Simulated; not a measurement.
```yaml
crystal:
  periodic: [false, false, false]
  atoms:
    - {symbol: S, position_ang: [1.290345, -1.858885, 0.297397]}
    - {symbol: S, position_ang: [1.494687, 1.525386, 0.460317]}
    - {symbol: S, position_ang: [0.056159, 2.500603, -0.534652]}
    - {symbol: S, position_ang: [-2.405857, 0.845872, -0.191565]}
    - {symbol: S, position_ang: [-0.698736, -2.091122, -0.282845]}
    - {symbol: S, position_ang: [-1.843375, -0.716712, 0.927317]}
    - {symbol: S, position_ang: [2.106787, -0.205132, -0.675959]}
basis:
  gaussian: {orbitals: def2-TZVPD, initial_orbitals: start.molden}
total_charge: -1
magnetization: {spin_polarized: true, initial_magnetization: 1}
hamiltonian: {xc: {name: wB97X-V}}
scf: {omitted_lower_state_checks: [starts]}
output: {orbitals: {seedname: orbitals}}
```

The file start.molden holds the orbitals of an earlier run on this structure, at another level or in another basis.

```sh
$ dft run in.yaml --threads 4 --pin off --events-out ev --progress --plain --max-ram 4787MiB
```

(1) Does this run fit into the memory that it is given?

Answers

(1) No. It has 322 basis functions, and the program plans for 6 GiB where 5 GiB are given.

The wB97X-V/def2-TZVPD single point behind this (7 atoms in its input) lasted 6 s of wall time on 4 threads of Arm Neoverse V1. The host was shared, so the time is rough. The program was a development build.
